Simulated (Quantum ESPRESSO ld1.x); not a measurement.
Species: neutral uranium. Configuration: [Rn] 5f4 6d1 7s1 (not the ground configuration).

All-electron calculation, scalar-relativistic Kohn-Sham, LDA (Slater exchange, Perdew-Wang correlation), spin-polarised, spherical densities, point nucleus; open shells are filled with parallel spins first. Program: ld1.x of Quantum ESPRESSO 7.5.

Energy parts (eV):
| part | energy |
|---|---|
| total | -760969.5 |
| kinetic | 895908.8 |
| electron-nucleus | -1928117.1 |
| Hartree | 283711.2 |
| exchange-correlation | -12472.4 |

Orbitals (lengths in bohr, moments of r in powers of bohr):
orbital  occ.  eigenvalue (eV)      <r>
1s up       1          -116020  0.01364
1s down     1          -116020  0.01364
2s up       1         -21690.2  0.05730
2s down     1         -21690.1  0.05730
2p up       3         -18013.8  0.05341
2p down     3         -18013.8  0.05341
3s up       1         -5472.40   0.1479
3s down     1         -5472.10   0.1479
3p up       3         -4452.56   0.1522
3p down     3         -4452.26   0.1522
3d up       5         -3569.64   0.1384
3d down     5         -3569.40   0.1384
4s up       1         -1390.09   0.3203
4s down     1         -1389.86   0.3203
4p up       3         -1057.09   0.3452
4p down     3         -1056.87   0.3452
4d up       5         -722.845   0.3582
4d down     5         -722.612   0.3582
4f up       7         -368.309   0.3547
4f down     7         -367.986   0.3546
5s up       1         -306.037   0.6671
5s down     1         -304.980   0.6662
5p up       3         -203.032   0.7523
5p down     3         -201.666   0.7509
5d up       5         -95.1959   0.8866
5d down     5         -93.4826   0.8844
6s up       1         -45.5018    1.482
6s down     1         -43.4679    1.485
6p up       3         -21.3518    1.855
6p down     3         -19.5158    1.863
7s up       1          -4.1044    4.184
7s down     0          -2.8542    4.475
6d up       1          -1.7958    3.644
5f up       4          -0.9071    1.680
6d down     0          -0.4897    4.453

The highest occupied level is 5f up at -0.907 eV. The configuration is held as typed, so some empty levels lie below it. Summed over all electrons, <r^2> = 98.70 bohr^2, which gives a Langevin (diamagnetic) susceptibility term of -78.2 x 10^-6 cm^3/mol. The density falls to 0.001 e/bohr^3 at r = 5.15 bohr. Spin moment in Bohr magnetons: 6.

Cost: the calculation behind this took 1.4 s of wall time on one thread (processor not recorded).
